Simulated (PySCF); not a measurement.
Compound: C5H7ClF2 (charge +1 and doublet state).
Z-matrix (Å and degrees, GFN2-xTB geometry), rows numbered from 1:
```
C 
C   1  1.3357
C   2  1.4897  1  125.82
Cl  3  1.7880  2  114.75  1    21.86
C   3  1.5222  2  115.77  1   153.39
C   5  1.5480  3  111.59  2   -62.12
F   6  1.3340  5  108.78  3  -171.54
F   6  1.3449  5  110.34  3   -53.54
H   1  1.0792  2  121.43  3  -173.86
H   1  1.0800  2  122.45  3     5.87
H   2  1.0846  1  120.07  3  -176.79
H   3  1.1096  2  104.85  1   -90.27
H   5  1.0918  3  111.14  2    58.41
H   5  1.0942  3  110.84  2   179.26
H   6  1.1041  5  112.73  3    67.30
```

The species is `[C@@H](Cl)([CH][CH2+])CC(F)F` [radical] (charge +1).

Level of theory: UKS B3LYP, pcH-1 on C Cl F H, non-relativistic, mean-field spin-orbit, GIAO in PySCF 2.14.0. Geometry: GFN2-xTB, one conformer, isolated ion. A GFN2-xTB geometry isn't a minimum of the functional, and hyperfine couplings can be far from their values at a DFT geometry, by a factor of two or more for some ions and for spin on atoms past the first row.

Output of the driver script. The program numbers atoms from 0.

```
UKS, coarse grid
  cycle   1  E = -854.16257266  |g| = 5.55e-01
  cycle   2  E = -853.86559609  |g| = 1.05e+00
  cycle   3  E = -854.25531652  |g| = 1.87e-01
  cycle   4  E = -854.26502413  |g| = 1.24e-01
  cycle   5  E = -854.27396797  |g| = 3.53e-02
  cycle   6  E = -854.27468066  |g| = 6.99e-03
  cycle   7  E = -854.27469864  |g| = 3.48e-03
  cycle   8  E = -854.27470281  |g| = 2.03e-03
  cycle   9  E = -854.27470573  |g| = 6.63e-04
UKS, final grid
  cycle   1  E = -854.27473462  |g| = 1.24e-03
  cycle   2  E = -854.27472926  |g| = 3.26e-03
  cycle   3  E = -854.27473554  |g| = 3.43e-04
  cycle   4  E = -854.27473560  |g| = 6.82e-05
  cycle   5  E = -854.27473562  |g| = 5.01e-05
  cycle   6  E = -854.27473562  |g| = 1.50e-05
E = -854.27473562 Eh   <S^2> = 0.7539 (exact 0.7500)
g shifts (ppm)      1          2          3
  rmc          -209       -209       -209
  gc              5         38         38
  oz_so        -957      16372      43980
  total       -1142      16201      43828
hyperfine (MHz)  atom isotope    a_iso     a_fc   dipolar eigenvalues
    0   13C      19.32      19.32    -30.37    -28.71     59.08
    1   13C      -1.03      -1.03    -17.68    -13.75     31.43
    2   13C     -16.49     -16.49     -9.04     -7.74     16.79
    3  35Cl       6.15       6.15    -42.42    -41.65     84.06
    4   13C      -1.93      -1.93     -8.33     -8.22     16.56
    5   13C      -2.38      -2.38     -5.67     -5.07     10.74
    6   19F      19.87      19.87    -64.37    -64.09    128.46
    7   19F      42.41      42.41    -80.20    -79.33    159.54
    8    1H     -14.68     -14.68    -14.32     -3.83     18.15
    9    1H     -12.58     -12.58    -12.29     -5.20     17.49
   10    1H      -0.32      -0.32     -7.45     -4.63     12.08
   11    1H     273.23     273.23     -7.44     -5.71     13.15
   12    1H      -5.44      -5.44     -3.95     -0.83      4.78
   13    1H       1.64       1.64     -3.85     -1.92      5.76
   14    1H      52.13      52.13     -3.96     -0.43      4.39
```

**Question.** The SCF converged. Which of these numbers needs a check, and why?

**Answer.** The largest g shift is +0.044, past the limit of 0.03 at which the run flags a species of elements up to argon. The orbital-Zeeman/spin–orbit term is second order, a sum of spin–orbit matrix elements over excitation energies, so it grows and becomes less reliable as an excited state comes close; a shift of this size calls for a check with another method. The contact and dipolar couplings don't rest on that expansion, but they belong to the state that the SCF found, and a close-lying state with the spin in another orbital would have other couplings; no stability test was run. The run left out the spin–orbit part of the hyperfine coupling.

**Question.** Where is the spin in this solution (atoms counted from 1)?

**Answer.** Largest spin populations (Mulliken): C1 (+0.36), Cl4 (+0.23), C2 (+0.17) and H12 (+0.10). Three atoms exceed +0.15. The unrestricted determinant has ⟨S²⟩ = 0.7539 (exact 0.7500), so spin contamination is small. The SMILES `[CH2+][CH][C@@H](Cl)CC(F)F` draws the unpaired electron on C2, whose computed spin population is only +0.17.

**Question.** Average a_iso over equivalent nuclei, turn it into first-order splittings with g = 2.0023, and give the multiplets for abundant isotopes (0.05 mT or more).

**Answer.** 
| nuclei (from 1) | isotope | I | position | a_iso (MHz) | \|a\| (mT) | splits into |
| --- | --- | --- | --- | --- | --- | --- |
| H12 | 1H | 1/2 | 2 bonds from Cl4 | 273.2 | 9.75 | 1:1 doublet |
| H15 | 1H | 1/2 | 4 bonds from Cl4 | 52.1 | 1.86 | 1:1 doublet |
| F8 | 19F | 1/2 | 4 bonds from Cl4 | 42.4 | 1.51 | 1:1 doublet |
| F7 | 19F | 1/2 | 4 bonds from Cl4 | 19.9 | 0.71 | 1:1 doublet |
| H9 | 1H | 1/2 | 1 bond from C1 | -14.7 | 0.52 | 1:1 doublet |
| H10 | 1H | 1/2 | 1 bond from C1 | -12.6 | 0.45 | 1:1 doublet |
| Cl4 | 35Cl | 3/2 | a main spin site | 6.2 | 0.22 | 1:1:1:1 quartet |
| H13 | 1H | 1/2 | 3 bonds from Cl4 | -5.4 | 0.19 | 1:1 doublet |
| H14 | 1H | 1/2 | 3 bonds from Cl4 | 1.6 | 0.06 | 1:1 doublet |

H9 and H10 aren't averaged: C1 is flat or nearly so (angle sum 360°), and its turn about the short C1–C2 bond (1.34 Å) is taken as slow. Main isotope only: 35Cl (natural samples also hold 24 % 37Cl, magnetic too, which adds its own pattern). Main spin sites, with 60 % or more of the largest population: C1, Cl4; positions count bonds from the nearest.

Timing: the PySCF run behind this (15 atoms in its input) needed 38 s on one thread of AMD EPYC 9R45, with a peak memory of 0.97 GiB. The host was shared with other jobs, which can slow a run.
